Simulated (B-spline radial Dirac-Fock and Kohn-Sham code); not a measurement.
Atomic mendelevium: differential elastic cross section for electrons at 300 keV

The computed values come from an atomic code on a B-spline grid: relativistic (Dirac) partial waves in the static field of the Dirac-Fock atom with Furness-McCarthy exchange, without polarisation or absorption potentials.

Input file task.json (cfg lists n, l and occupation; rrms is the nuclear radius in fm):

```json
{"items": [{
  "Z": 101,
  "q": 0,
  "cfg": [[1, 0, 2], [2, 0, 2], [2, 1, 6], [3, 0, 2], [3, 1, 6], [3, 2, 10], [4, 0, 2], [4, 1, 6], [4, 2, 10], [4, 3, 14], [5, 0, 2], [5, 1, 6], [5, 2, 10], [5, 3, 13], [6, 0, 2], [6, 1, 6], [7, 0, 2]],
  "A": 258,
  "rrms": 5.8921,
  "do": "elastic",
  "energies": [[300000, 0]],
  "theta": [0, 1, 2, 3, 5, 7, 10, 15, 20, 25, 30, 40, 50, 60, 70, 80, 90, 100, 110, 120, 130, 140, 150, 160, 170, 180]
}]}
```

Run with: `python xray2_run.py task.json out`

| θ (°) | dσ/dΩ (Å²/sr) | Sherman function |
| --- | --- | --- |
| 0 | 554 | 0.000 |
| 1 | 35.4 | 0.000 |
| 2 | 5.23 | 0.000 |
| 3 | 1.47 | 0.000 |
| 5 | 0.277 | 0.000 |
| 7 | 0.0883 | 0.000 |
| 10 | 0.0253 | 0.001 |
| 15 | 0.00577 | 0.004 |
| 20 | 0.00201 | 0.011 |
| 25 | 0.000881 | 0.021 |
| 30 | 0.000456 | 0.032 |
| 40 | 0.000175 | 0.042 |
| 50 | 9.14e-05 | 0.019 |
| 60 | 5.70e-05 | -0.037 |
| 70 | 3.92e-05 | -0.117 |
| 80 | 2.86e-05 | -0.211 |
| 90 | 2.16e-05 | -0.312 |
| 100 | 1.66e-05 | -0.414 |
| 110 | 1.30e-05 | -0.510 |
| 120 | 1.03e-05 | -0.590 |
| 130 | 8.31e-06 | -0.641 |
| 140 | 6.83e-06 | -0.647 |
| 150 | 5.76e-06 | -0.590 |
| 160 | 5.04e-06 | -0.458 |
| 170 | 4.62e-06 | -0.252 |
| 180 | 4.49e-06 | 0.000 |

Q: What integrated cross sections go with this distribution?

A: The total elastic cross section is 0.174 Å², the first transport cross section 0.000449 Å² and the second, weighted with (3/2) sin²θ, 0.00101 Å². The mean deflection is ⟨1 − cos θ⟩ = 0.00258, and 0.040 % of the collisions scatter beyond 90°.

Phase shifts modulo π (rad) for κ = −1 to −5: 1.328, 0.094, -0.438, -0.773, -1.015.
